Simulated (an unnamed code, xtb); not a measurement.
**Ranking isomers of C3H8N2Si**

7 gas-phase structures of C3H8N2Si, from a drawn sample of its isomers (lower ones may exist). Each was relaxed with GFN2-xTB; where two conformers were screened, the lower at r2SCAN-D4/def2-SVP is listed:

A. `CN(C)[SiH2]C#N`, a singlet
B. `CCN[SiH2]C#N`, a singlet
C. `[SiH3]N1CCC=N1`, a singlet
D. `C=C/C=N/[SiH2]N`, a singlet
E. `[H]/N=C\[C@@H]1C[SiH2]N1`, a singlet
F. `[SiH3][C@@H]1C=NNC1`, a singlet
G. `N#CCC[SiH2]N`, a singlet

Question: Which do you expect lowest at r2SCAN-D4/def2-SVP, and how would the others follow?

Answer: Calculated order at r2SCAN-D4/def2-SVP: G (0.0), B (13.4), D (30.4), A (37.5), E (95.0), C (109.5), F (155.4) kJ/mol.

Energies above the lowest of each column, in kJ/mol; the last columns are at PBE-D3(BJ)/def2-SVP geometries and were run for some of them only (a dash: not run or not comparable):

| structure | GFN2-xTB | HF/STO-3G | r2SCAN-D4/def2-SVP | PBE-D3(BJ)/def2-SVP | CCSD(T)/def2-SVP + ΔMP2/def2-TZVPP |
| --- | --- | --- | --- | --- | --- |
| G | 73.1 | 38.9 | 0.0 | 0.0 | 0.0 |
| B | 83.5 | 0.0 | 13.4 | 9.5 | 8.3 |
| D | 70.1 | 196.2 | 30.4 | 23.9 | 32.0 |
| A | 87.4 | 4.9 | 37.5 | 39.4 | – |
| E | 97.2 | 168.4 | 95.0 | – | – |
| C | 0.0 | 72.1 | 109.5 | – | – |
| F | 105.9 | 129.8 | 155.4 | – | – |

CCSD(T)/def2-SVP + ΔMP2/def2-TZVPP puts G lowest of those it was run on; GFN2-xTB picks C, HF/STO-3G picks B. Some further structures that were screened fall inside this span and aren't listed. Flexible structures stand in one conformer each, not always the lowest. Frequencies (GFN2-xTB) were run for B, D, G alone. The ΔMP2 step shifts differences by up to 22.2 kJ/mol, which makes them less sure. ΔMP2 is the change of the MP2 energy from the smaller to the larger basis.

Over these structures GFN2-xTB departs from r2SCAN-D4/def2-SVP by 54.1 kJ/mol on average once a common shift is removed. The r2SCAN-D4/def2-SVP energy: about 2.1 s on a shared host (unnamed code, xtb 6.7.1).

Hardware used for the timed runs behind this: 2 threads of Intel Xeon at 2.7 GHz. The machines were shared, and the unnamed code was a development build.
